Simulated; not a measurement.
`O=C(S)[NH][GeH3]` + dimethylamine → `C[N](C)[GeH3]` + `NC(=O)S` at 298.15 K and 1 bar (ligand exchange at a Ge–N bond).

Isolated molecules relaxed with PBE0-D4/def2-TZVP; ΔE leaves out vibrations. CBS: MP2 limit from def2 TZ/QZ plus the TZ coupled-cluster correction, frozen cores. For Ge outer-core shells are correlated without core-valence functions, which leaves a few kJ/mol of doubt a bond. Scalar relativity is left out up to krypton. Each species was taken in one conformer, which may not be the lowest.

```csv
species,CCSD(T)/CBS energy (Eh),H − E (kJ/mol),S (J/(mol·K))
`O=C(S)[NH][GeH3]`,-2644.83638,177.5,359.0
`CNC`,-135.00321,256.9,271.4
`C[N](C)[GeH3]`,-2212.31524,296.4,337.1
`NC(=O)S`,-567.51398,135.2,296.3
```

H − E and S are ideal-gas, rigid-rotor, harmonic terms from PBE0-D4/def2-TZVP, for one conformer and one mirror image of each species. 1 Eh = 2625.50 kJ/mol, R = 8.31446 J/(mol·K).

Q: By hand: ΔE, ΔH, ΔS and ΔG.

A: ΔE = (-2212.31524) + (-567.51398) − (-2644.83638) − (-135.00321) = 0.01037 Eh = 27.2 kJ/mol. Δ(H − E) = 296.4 + 135.2 − 177.5 − 256.9 = -2.8, so ΔH = 24.4 kJ/mol. ΔS = 337.1 + 296.3 − 359.0 − 271.4 = 3.0 J/(mol·K). ΔG = 24.4 − 298.15 × (3.0)/1000 = 23.5 kJ/mol.

Q: By hand: the equilibrium constant, and the temperature at which ΔG would vanish if ΔH and ΔS stayed fixed.

A: log₁₀ K = −ΔG/(RT ln 10) = -4.1. ΔG = 0 at ΔH/ΔS = 8133 K, far beyond where these terms or the molecules hold.

The number of gas molecules stays the same, so ΔS is small and ΔH decides. A doubt of 5 kJ/mol in ΔE shifts log₁₀ K by 0.9 here. Other conformers and mirror images would add mixing entropy, several J/(mol·K) or more a flexible species. These are equilibria of isolated gas molecules and say nothing of rates. Largest T1 diagnostic: 0.015 (customary marks: 0.02 for closed shells, 0.045 for open ones).

Wall-clock times of runs on species here (7 to 13 atoms): PBE0-D4/def2-TZVP relaxation (4 runs), 12 to 35 s each; PBE0-D4/def2-TZVP vibrational analysis (4 runs), 62 s to 3.6 min each. They ran on 2 to 4 threads of Arm Neoverse V1 or Arm Neoverse V2 (where recorded). Some hosts were shared with other jobs. The program was a development build.
